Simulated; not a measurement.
Reactions of `[AlH2][SiH2][O][AlH][SiH3]`.

Gas-phase electronic energies from the program, PBE0-D4/def2-TZVP geometries. CCSD(T)/CBS is the MP2 limit (def2-TZVPP, def2-QZVPP) plus CCSD(T) − MP2 in def2-TZVPP, frozen cores. This one scheme is used for every species. DFT in def2-TZVPP. For Se outer-core shells are correlated without core-valence functions, which leaves a few kJ/mol of doubt a bond. Scalar relativity is left out up to krypton. Each species was taken in one conformer, which may not be the lowest. Close contacts that the SMILES don't draw, and that count in the energies: H···Al 1.82 Å in `[AlH2][SiH2][O][AlH][SiH3]`.

```tsv
reaction	ωB97X-V (eV)	CCSD(T)/CBS(def2) (eV)
`[AlH2][SiH2][O][AlH][SiH3]` + `BO` → `OB[SiH2][AlH2]` + `[OH][AlH][SiH3]`	1.62	1.66
`[AlH2][SiH2][O][AlH][SiH3]` + `O=C=C[SiH3]` → `O=C=C([SiH3])[SiH3]` + `[AlH2][O][SiH2][AlH2]`	0.22	0.23
`[AlH2][SiH2][O][AlH][SiH3]` + `[AlH2][S][SiH3]` → `[SiH3][AlH][S][SiH3]` + `[AlH2][O][SiH2][AlH2]`	0.49	0.52
`[AlH2][SiH2][O][AlH][SiH3]` + H₂Se → `[AlH2][SeH]` + `[SiH3][O][AlH][SiH3]`	-0.90	-0.92
`[AlH2][SiH2][O][AlH][SiH3]` + NH₃ → `N[SiH2][AlH2]` + `[OH][AlH][SiH3]`	1.13	1.20
`[AlH2][SiH2][O][AlH][SiH3]` + `BCl` → `[AlH2][BH]Cl` + `[SiH3][O][AlH][SiH3]`	0.72	0.74
`[AlH2][SiH2][O][AlH][SiH3]` + H₂ → `[AlH2][SiH3]` + `O[SiH2][AlH2]`	1.98	2.08
`[AlH2][SiH2][O][AlH][SiH3]` + `FB[SiH3]` → `FB[SiH2][SiH3]` + `[AlH2][O][SiH2][AlH2]`	0.49	0.53
`[AlH2][SiH2][O][AlH][SiH3]` + H–F → `F[SiH2][AlH2]` + `[OH][AlH][SiH3]`	0.26	0.36
`[AlH2][SiH2][O][AlH][SiH3]` + `N=C(F)F` → `FC(F)=N[SiH3]` + `[AlH2][O][SiH2][AlH2]`	0.07	0.11
```

Largest T1 diagnostic: 0.016, for `O=C=C[SiH3]`.

Wall-clock times of runs on species here (2 to 13 atoms): PBE0-D4/def2-TZVPP single point (25 runs), 0.05 to 7 s each; PBE0-D4/def2-TZVP vibrational analysis (23 runs), 0.15 s to 5 min each. They ran on 2 to 4 threads of various AMD EPYC, Arm Neoverse and Intel Xeon processors (where recorded). Some hosts were shared, so the times are rough. The program was a development build.
